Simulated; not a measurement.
Input (SVWN5/def2-TZVP):

Input:
```yaml
crystal:
  periodic: [false, false, false]
  atoms:
    - {symbol: Cr, position_ang: [-0.00000000, -0.00000000, -0.06649837]}
    - {symbol: H, position_ang: [0.00000000, 0.00000000, 1.59596084]}
basis:
  gaussian:
    orbitals: def2-TZVP
hamiltonian:
  xc: {name: SVWN5}
magnetization: {spin_polarized: true, initial_magnetization: 5}
relax: {f_tol: 0.003, max_steps: 100}
```

Output:

```
Functional definition: SVWN5
integrals: 0.01 GiB planned
473 factors; their error is unknown
mean field: 0.12 GiB planned
mean field evaluation 1: about -28362.8848 eV, gradient 6.1e1 eV
mean field evaluation 2: about -28213.3686 eV, gradient 1.7e2 eV
mean field evaluation 4: about -28372.9457 eV, gradient 1.9e1 eV
mean field evaluation 8: about -28374.6876 eV, gradient 9.4e-2 eV
mean field evaluation 16: about -28374.6790 eV, gradient 1.1e-5 eV
mean field evaluation 32: about -28371.7972 eV, gradient 1.7e-3 eV
mean field evaluation 64: about -28372.0174 eV, gradient 2.7e-1 eV
mean field -28374.67896651 eV, -1042.7502189711 hartree, gradient 1.1e-5 eV, S^2 8.788880; 7 other end points of the search recorded, 0 dependent functions left out
the calculation of the forces begins
reference -28374.67900113 eV, -1042.7502202433 hartree; 15, 10 occupied and 36, 41 virtual orbitals, 473 factors
relax step   1: F+E_penalty+E_count = -28374.67896651 eV  Δ(F+E_penalty+E_count) = +0.000e0 eV  max|allowed force component| = 2.710e-1 eV/Å  Δτ_max = 0.0000 Å  (196 SCF iters, accepted)
these checks for a lower state are left out or cut short: starts, cluster_reference, orbital_swaps, neighbouring_geometries, increment
integrals: 0.01 GiB planned
473 factors; their error is unknown
mean field: 0.12 GiB planned
mean field -28374.68277666 eV, -1042.7503589913 hartree, gradient 2.1e-5 eV, S^2 8.787000; 0 other end points of the search recorded, 0 dependent functions left out
the calculation of the forces begins
reference -28374.68281127 eV, -1042.7503602632 hartree; 15, 10 occupied and 36, 41 virtual orbitals, 473 factors
relax step   2: F+E_penalty+E_count = -28374.68277666 eV  Δ(F+E_penalty+E_count) = -3.810e-3 eV  max|allowed force component| = 3.859e-2 eV/Å  Δτ_max = 0.0121 Å  (29 SCF iters, accepted)
these checks for a lower state are left out or cut short: starts, cluster_reference, orbital_swaps, neighbouring_geometries, increment
integrals: 0.01 GiB planned
473 factors; their error is unknown
mean field: 0.12 GiB planned
mean field -28374.68285025 eV, -1042.7503616958 hartree, gradient 1.2e-5 eV, S^2 8.786713; 0 other end points of the search recorded, 0 dependent functions left out
the calculation of the forces begins
reference -28374.68288485 eV, -1042.7503629676 hartree; 15, 10 occupied and 36, 41 virtual orbitals, 473 factors
relax step   3: F+E_penalty+E_count = -28374.68285025 eV  Δ(F+E_penalty+E_count) = -7.359e-5 eV  max|allowed force component| = 1.409e-4 eV/Å  Δτ_max = 0.0019 Å  (24 SCF iters, accepted)
integrals: 0.01 GiB planned
473 factors; their error is unknown
mean field: 0.12 GiB planned
mean field evaluation 96: about -28214.1603 eV, gradient 1.7e2 eV
mean field evaluation 128: about -28373.1227 eV, gradient 3.4e0 eV
mean field evaluation 160: about -28373.9770 eV, gradient 2.8e0 eV
mean field -28374.68285025 eV, -1042.7503616958 hartree, gradient 1.2e-5 eV, S^2 8.786713; 8 other end points of the search recorded, 0 dependent functions left out
the calculation of the forces begins
reference -28374.68288485 eV, -1042.7503629676 hartree; 15, 10 occupied and 36, 41 virtual orbitals, 473 factors
Total energy: -28374.68288485 eV, -1042.7503629676 hartree
Atom 0 at     0.000000    -0.000000    -0.052441 Å, force    -0.000000    -0.000000    -0.000141 eV/Å
Atom 1 at    -0.000000     0.000000     1.581904 Å, force    -0.000000     0.000000     0.000141 eV/Å
Dipole moment:     0.000000    -0.000000    -0.555250 e Å
```

The spin state was set by rule; other spins were not relaxed.
